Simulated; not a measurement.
All-electron atom: the lanthanum ion La11+ in [Kr] 4d10. Calculated with a radial shooting solver on a logarithmic mesh with Libxc functionals: scalar-relativistic Kohn-Sham, PBE, spin-polarised, spherical densities, finite nucleus; Fermi nuclear charge, rms radius 4.855 fm.

Unscreened Slater integrals over Kohn-Sham orbitals (eV). They are taken over the spin-up orbitals. Empty in this configuration: 5s.

\begin{tabular}{lr}
integral & value \\ \hline
F0(4d,4d) & 32.843 \\
F2(4d,4d) & 16.837 \\
F4(4d,4d) & 11.306 \\
F0(4d,4p) & 34.145 \\
F2(4d,4p) & 17.616 \\
G1(4d,4p) & 22.388 \\
G3(4d,4p) & 14.043 \\
F0(4d,4s) & 34.951 \\
G2(4d,4s) & 17.368 \\
F0(4d,3d) & 43.155 \\
F2(4d,3d) & 10.532 \\
F4(4d,3d) & 4.9624 \\
G0(4d,3d) & 3.3471 \\
G2(4d,3d) & 4.0540 \\
G4(4d,3d) & 3.1361 \\
F0(4d,5s) & 21.663 \\
G2(4d,5s) & 2.7009 \\
F0(4p,4p) & 35.655 \\
F2(4p,4p) & 18.775 \\
F0(4p,4s) & 36.574 \\
G1(4p,4s) & 24.940 \\
F0(4p,3d) & 45.805 \\
F2(4p,3d) & 11.701 \\
G1(4p,3d) & 3.7208 \\
G3(4p,3d) & 3.6851 \\
F0(4p,5s) & 21.988 \\
G1(4p,5s) & 1.9834 \\
F0(4s,4s) & 37.588 \\
F0(4s,3d) & 47.711 \\
G2(4s,3d) & 4.0159 \\
F0(4s,5s) & 22.180 \\
G0(4s,5s) & 1.4064 \\
F0(3d,3d) & 95.088 \\
F2(3d,3d) & 47.937 \\
F4(3d,3d) & 30.715 \\
F0(3d,5s) & 24.457 \\
G2(3d,5s) & 0.88659 \\
F0(5s,5s) & 18.111 \\
\end{tabular}

Cost: the calculation behind this took 0.25 s (wall time) on one thread (processor not recorded).
